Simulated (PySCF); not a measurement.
A species of formula [C7H7]+ has this rotational fingerprint, computed with PBE0-D3(BJ)/def2-SVP geometry optimisation, gas phase (PySCF):

```
Rotational constants                         : A = 3755, B = 3754, C = 1877 MHz
Dipole components (about the centre of mass) : |μa| = 0.00 D, |μb| = 0.00 D, |μc| = 0.00 D
Inertial defect                              : 0.00 u·Å²
κ                                            : 1.00
```

**Question.** Which structure is it? (One computed conformer of each.)
A. `[CH2+]C1=CC=CC=C1`
B. `C1=CC=C[CH+]C=C1`

**Answer.** B. It is c1ccc[cH+]cc1, an oblate symmetric top, point group D7h. The candidates at the same level (rigid rotor, commonest isotopes):

```json
{"SMILES": "[CH2+]c1ccccc1", "A (MHz)": "5348", "B (MHz)": "2794", "C (MHz)": "1835", "μa (D)": "1.82", "μb (D)": "0.00", "μc (D)": "0.00", "Δ (u·Å²)": "0.00", "point group": "C2v", "rotor": "asymmetric top"}
{"SMILES": "c1ccc[cH+]cc1", "A (MHz)": "3755", "B (MHz)": "3754", "C (MHz)": "1877", "μa (D)": "0.00", "μb (D)": "0.00", "μc (D)": "0.00", "Δ (u·Å²)": "0.00", "point group": "D7h", "rotor": "oblate symmetric top"}
```

`[CH2+]c1ccccc1` has A 42 % too high. No structure here is proved a minimum.

Of two timed runs behind this (PBE0-D3(BJ)/def2-SVP geometry optimisation; inputs of 14 atoms), the shorter needed 19 s of wall time and the longer 34 s, on one thread (processor not recorded).
